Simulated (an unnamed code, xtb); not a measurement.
Spectroscopic constants of AsC, multiplicity 2 (lowest of 2S+1 = 2, 4 at CCSD(T)/def2-TZVPP on PBE0 minima; our sources give no spin for the ground state, which may be another). No spin–orbit coupling. As is treated without relativity. The T1 diagnostic near the minimum is 0.076, so single-reference values are doubtful.

Constants: fifth-degree fit in 1/R to seven points, most abundant isotopes. In def2 and cc sets the state is the lowest found near the PBE0 minimum, followed along R.

Codes used: the unnamed code with Gaussian orbitals; xtb for the GFN methods. Each number belongs to the level named beside it. The GFN methods have no spin term and hold the electronic entropy of 300 K.

Task: What bond length and harmonic frequency does GFN1-xTB give?

Result: r_e = 1.651 Å, ω_e = 1284 cm⁻¹.

Task: What bond length and harmonic frequency does SVWN5/def2-TZVPP give?

Result: r_e = 1.666 Å, ω_e = 1065 cm⁻¹.

Task: What bond length and harmonic frequency does PBE/def2-TZVPP give?

Result: r_e = 1.683 Å, ω_e = 1033 cm⁻¹.
